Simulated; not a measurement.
def2 core potentials replace the inner electrons of Sn.

Z-matrix (Å, degrees):
```
Sn
N 1 2.0293
C 2 1.4379 1 119.94
H 3 1.1013 2 110.56 1 -26.98
H 3 1.1084 4 107.44 2 121.25
H 3 1.1119 4 107.72 5 114.59
C 2 1.4408 3 114.17 4 -177.72
H 7 1.1009 2 110.48 3 179.04
H 7 1.1083 8 107.47 2 -120.96
H 7 1.1105 8 107.46 9 -115.12
N 1 2.0412 2 101.37 3 163.61
C 11 1.4349 1 121.80 2 159.34
H 12 1.1019 11 111.24 1 -27.39
H 12 1.1087 13 106.71 11 121.20
H 12 1.1122 13 107.23 14 113.87
C 11 1.4386 12 114.03 13 179.00
H 16 1.1013 11 110.44 12 -179.38
H 16 1.1086 17 107.26 11 -121.05
H 16 1.1119 17 107.71 18 -114.61
N 1 2.0445 2 102.30 3 41.53
C 20 1.4364 1 120.59 2 -156.70
H 21 1.1021 20 111.14 1 31.37
H 21 1.1083 22 106.76 20 -121.05
H 21 1.1124 22 107.29 23 -113.87
C 20 1.4393 21 113.92 22 -179.03
H 25 1.1016 20 110.56 21 178.87
H 25 1.1082 26 107.17 20 120.88
H 25 1.1119 26 107.65 27 114.52
C 1 2.1691 2 115.08 3 -79.04
H 29 1.0990 1 109.20 2 -148.79
H 29 1.0992 30 108.55 13 141.78
C 29 1.4943 30 112.52 31 124.86
C 32 1.4019 29 121.06 30 31.33
C 33 1.3927 32 120.93 29 176.15
H 34 1.0928 33 119.61 32 179.99
H 33 1.0937 34 119.70 35 -0.68
C 34 1.3941 35 120.06 33 -179.84
H 37 1.0923 34 120.34 35 0.02
C 37 1.3946 38 120.33 34 179.95
C 39 1.3922 37 120.27 38 179.83
H 39 1.0928 40 119.64 32 179.99
H 40 1.0939 39 119.67 41 0.45
```
Charge 0, spin multiplicity 1.

Problem. What is the computed LUMO, hole reorganisation energy (four-point), HOMO–LUMO gap, dipole moment and HOMO (PBE0-D3(BJ)/def2-SVP)?

Solution. 
```yaml
LUMO: -0.37 eV
hole reorganisation energy (four-point): 1.126 eV
HOMO–LUMO gap: 5.18 eV
dipole_moment: 0.97 D
HOMO: -5.55 eV
```
